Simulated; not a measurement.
Coherent X-ray form factor from a spherical all-electron density. All-electron calculation, scalar-relativistic Kohn-Sham, PW91, spin-polarised, spherical densities, finite nucleus; Fermi nuclear charge, rms radius of each element as measured or else 0.836 A^(1/3) + 0.57 fm. Program: a radial shooting solver on a logarithmic mesh with Libxc functionals.

sin(theta)/lambda (1/angstrom),f0 (electrons)
0.05,92.169
0.1,89.809
0.15,86.272
0.2,82.015
0.25,77.483
0.3,73.015
0.4,64.985
0.5,58.399
0.6,52.966
0.8,44.356
1,37.814
1.25,31.545
1.5,26.534
2,19.194

The species is in the configuration that NIST lists as its ground one. Which atom or ion scatters so?

Answer. The berkelium ion Bk4+, [Rn] 5f7. Extrapolating in s^2 from the first two rows gives f0(0) = 93.0, near the electron count 93; among species with that count, the fall with angle is slower the higher Z, and the table is that of Z = 97; from so few rows the species is fixed only to a neighbour or two.

Run time: the calculation behind this needed 0.44 s on one thread (processor not recorded).
